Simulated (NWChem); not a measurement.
Species: Al$_{2}$H$_{4}$O$_{4}$F$_{2}$; SMILES of its parts [OH][Al]([OH])[F].[OH][Al]([OH])[F]

```xyz
12

Al     0.1411     1.4032     0.0000
Al    -0.1411    -1.4032     0.0000
F      0.0000     0.0000     1.1885
O      1.7581     1.9499     0.0000
H      1.9744     2.8939     0.0000
O     -1.1999     2.4551     0.0000
H     -2.1279     2.1793     0.0000
F      0.0000     0.0000    -1.1885
O      1.1999    -2.4551     0.0000
H      2.1279    -2.1793     0.0000
O     -1.7581    -1.9499     0.0000
H     -1.9744    -2.8939     0.0000
```
Atoms are numbered in this order, from 1.

Results from NWChem. Pople sets run with spherical d functions. Geometry: optimised at PBE-D3(BJ)/def2-SVP. Vzz is the largest principal value of the second derivative of the potential at the nucleus (NWChem prints the opposite sign); η is the asymmetry. Non-relativistic.

For level B3LYP/6-31G*:

```
Quantity        Result
--------------  ------
Vzz Al2 (a.u.)  -0.542
```

Question: Estimate the same quantities for level B3LYP/def2-TZVP.

Answer: The vzz Al2 (a.u.) comes out as -0.693.
